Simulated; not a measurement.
Reactions of C4H6AlClO2, SMILES `[CH3][Al-]1([Cl])[O]C=CC=[O+]1`.

Computed with an electronic-structure code on PBE0-D4/def2-TZVP structures; ΔE is electronic, products minus reactants. CCSD(T)/CBS adds triple-zeta CCSD(T) − MP2 to the extrapolated MP2 energy (def2 sets, frozen cores). This one scheme is used for every species, atoms too. Double bonds are as drawn, so ΔE can hold a change between cis and trans. Functionals use def2-TZVPP. No spin–orbit coupling; open shells (•) take unrestricted orbitals. Spin–orbit coupling would lower the free atoms: a little for Al, C, Cl, O. Elements past krypton have def2 core potentials. Bonds to I are less sure, by a few kJ/mol each and by 10 to 20 or more in all where they break to atoms, as the def2 sets lack core-valence functions. One conformer a species, not always the lowest.

```csv
reaction,B97M-V (kJ/mol),PBE-D4 (kJ/mol),CCSD(T)/CBS(def2) (kJ/mol)
`[CH3][Al-]1([Cl])[O]C=CC=[O+]1` + H₂O → `[CH3][Al-]1([OH])[O]C=CC=[O+]1` + HCl,41,40,43
`[CH3][Al-]1([Cl])[O]C=CC=[O+]1` + HI → `[CH3][Al]([Cl])[I]` + `O=C/C=C\O`,123,91,106
`[CH3][Al-]1([Cl])[O]C=CC=[O+]1` + CH₃SH → `C[S][Al]([CH3])[Cl]` + `O=C/C=C\O`,157,128,151
`[CH3][Al-]1([Cl])[O]C=CC=[O+]1` + CH₃NH₂ → `C[NH][Al]([CH3])[Cl]` + `O=C/C=C\O`,176,151,169
`[CH3][Al-]1([Cl])[O]C=CC=[O+]1` → Al• + 4 C• + Cl• + 6 H• + 2 O•,6083,6218,6034
`[CH3][Al-]1([Cl])[O]C=CC=[O+]1` + CH₄ → `[CH3][Al-]1([CH3])[O]C=CC=[O+]1` + HCl,191,178,187
`[CH3][Al-]1([Cl])[O]C=CC=[O+]1` + H₂S → `[CH3][Al]([SH])[Cl]` + `O=C/C=C\O`,151,124,147
`[CH3][Al-]1([Cl])[O]C=CC=[O+]1` + H₂ → `[CH3][AlH][Cl]` + `O=C/C=C\O`,242,228,249
`[CH3][Al-]1([Cl])[O]C=CC=[O+]1` + `O[SiH3]` → `[CH3][Al]([Cl])[O][SiH3]` + `O=C/C=C\O`,104,90,100
```

Largest T1 diagnostic: 0.018, for `O=C/C=C\O`.

Wall times of runs on species here (2 to 17 atoms): PBE-D4/def2-TZVPP single point (19 runs), 0.1 to 14 s each on 2 to 4 threads, plus one NVIDIA H100 GPU for 3 of the runs; PBE0-D4/def2-TZVP vibrational analysis (18 runs), 0.15 s to 3.7 min each on 2 to 4 threads, plus one NVIDIA H100 GPU for 2 of the runs. They ran on various AMD EPYC, Arm Neoverse and Intel Xeon processors (where recorded). Some hosts and some GPUs were shared, so the times are rough. The program was a development build.
